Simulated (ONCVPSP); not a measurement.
## Before and after: ONCV potential for astatine

ONCVPSP 4.0.1 input, shortened (lines: element, Z, core and valence counts, functional; n l f; lmax; l rc ep ncon nbas qcut; lloc lpopt rc5 dvloc0; l nproj debl; icmod fcfact rcfact), PBEsol, scalar-relativistic:

```
  At 85.00   13    2  -116133      upf
    1    0    2.00
    2    0    2.00
    2    1    6.00
    3    0    2.00
    3    1    6.00
    3    2   10.00
    4    0    2.00
    4    1    6.00
    4    2   10.00
    4    3   14.00
    5    0    2.00
    5    1    6.00
    5    2   10.00
    6    0    2.00
    6    1    5.00
    1
    0    1.75    0.00    4    9    3.20
    1    1.80    0.00    4    8    5.40
    4    5    1.65    0.00
    0    1    2.60
    1    2    1.40
    3    3.00    1.40
```

Change: core correction Teter function, fcfact 3, rcfact 2.06.

Cutoffs: the cutoffs (Ha) at which the residual kinetic energy of the hardest occupied pseudo-wave falls to 1 and 0.1 mHa per electron; they do not see the model core or the augmentation charge, which bear on the density cutoff. Errors are all-electron minus pseudo energies relative to the spin-unpolarised reference configuration.

Q: How do hardness, ghosts and transferability respond?

A: The potential gets neither clearly harder nor softer (43 Ha and 75 Ha → 43 Ha and 75 Ha); both files keep a bound ghost (p, s); of the 4 tests that both files solve, the error grows in 4 and shrinks in 0 by more than 15 % and 0.3 meV (median size 39.2 → 297.8 meV). A model core, the more so a compact one, raises the density cutoff, which this test does not measure.

```tsv
quantity	base	changed
cutoff, loose	43 Ha	43 Ha
cutoff, tight	75 Ha	75 Ha
bound ghosts	s, p	s, p
GHOST(+) flags under 300 eV	none	none
error for 6s2 6p4, meV [ΔE 10.52 eV]	-13	-111
error for 6s2 6p3, meV [ΔE 29.28 eV]	-66	-484
error for 6s2 6p2, meV [ΔE 56.97 eV]	-204	-1189
error for 6s2 6p4.5, meV [ΔE 4.28 eV]	-3.4	-27
s: phases at 1.77 bohr within 0.05 rad from the reference energy up to (Ha; the scan ends near 5)	2.9	2.9
p: phases at 1.83 bohr within 0.05 rad from the reference energy up to (Ha; the scan ends near 5)	to the end of the scan	to the end of the scan
rms error of d²Exc/dni dnj with the model core, mHa	1.51	5.02
```

 A true bound ghost makes a file unfit for plane-wave use even where its test errors are small: the radial tests pick states by their node count and pass the ghost by.

Time and hardware: of two timed runs behind this, the shorter took 3.1 s of wall time and the longer 3.2 s, on one thread (processor not recorded).
